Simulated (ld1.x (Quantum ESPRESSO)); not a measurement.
## PBE PAW dataset for At, scalar-relativistic all-electron reference.

* Element: At
* Generator: ld1.x (Quantum ESPRESSO) 7.5
* Type: PAW
* Functional: PBE
* Relativity: scalar-relativistic
* Frozen core: [Xe] 4f14 5d10
* Valence charge: 7
* Reference configuration: 6s2 6p5
* Partial waves: 6s (bound): rcut 1.62, rcutus 2.06 bohr; 6s channel at 3.7 Ry: rcut 1.62, rcutus 2.06 bohr; 6p (bound): rcut 2.06, rcutus 2.76 bohr; 6p channel at 0.15 Ry: rcut 2.06, rcutus 2.76 bohr; 6d channel at -0.05 Ry: rcut 2.12, rcutus 2.28 bohr; 6d channel at 1.75 Ry: rcut 2.12, rcutus 2.28 bohr
* Local potential: all-electron potential smoothed inside 1.84 bohr (lloc = -1)
* Core correction: Bessel-smoothed model core, default radius (core density twice the valence density)
* Augmentation charge: PSQ, inside the norm-conserving radii

Poles of the logarithmic derivatives, all-electron (AE) and pseudo (PS). s: poles at -1.1, 4.9 (AE) and -1.1, 4.9 (PS) Ry. p: poles at 0.4 (AE) and 0.4, 3.1 (PS) Ry. d: poles at -2.9, 2.6 (AE) and -2.2, 2.6 (PS) Ry. Test radius 3.01 bohr.

* Cutoffs needed: 8 Ry and 12 Ry (the cutoffs (Ry, on a coarse ladder) from which the occupation-weighted sum of valence levels, in a spherical-Bessel basis at the reference potential, stays within 10 and 1 mRy of its value at 400 Ry)
* Ghost test: ghost state, extra bound levels that the all-electron valence spectrum of the same l lacks: d at -29.9 eV; a true bound ghost makes a file unfit for plane-wave use (spherical-Bessel basis up to 400 Ry, 20 bohr box)
* Largest excitation error: -427 meV (all-electron minus pseudo) for 6s2 6p1, out of 7 test configurations
* Lowest eigenvalue of the overlap operator: 0.43 (p channel)
* Density cutoff estimated by the generator: 103 Ry

Time and hardware: the run behind this took 3.5 s of wall time on one thread (processor not recorded).
